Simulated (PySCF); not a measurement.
## How methods differ on the ionisation energy of Ac⁷⁷⁺

Ac⁷⁷⁺ [Ne] 3s2 → Ac⁷⁸⁺ [Ne] 3s1 [3s1/2^1, M_J = 1/2], as a difference of total energies. Calculation: PySCF 2.14, in an uncontracted even-tempered set (17 s from 31 bohr⁻², ratio 2.4; 14 p from 40 bohr⁻², ratio 2.4; 4 d from 130 bohr⁻², ratio 2.6; 4 f from 190 bohr⁻², ratio 2.6); the two-component X2C-1e Hamiltonian. Correlated levels: 1s2 frozen; the 44 highest virtual spinors dropped. "Screened" scales the spin-orbit matrix elements by Boettger's factors to mimic the two-electron term; Breit and QED terms are absent.

```tsv
method	ionisation energy (eV)
GHF (spin-free)	11042.1
GMP2 (spin-free)	11045.2
GHF (screened spin-orbit)	11040.0
GMP2 (screened spin-orbit)	11044.0
```

How much does correlation contribute at GMP2 (screened spin-orbit)?

11044.0 − (11040.0) = 4.0 eV, measured against GHF (screened spin-orbit).

Breit and QED terms and the two-electron picture change are absent.

For comparison: 11030 ± 120 eV (theoretical estimate listed by NIST; NIST Atomic Spectra Database, ionization energies).
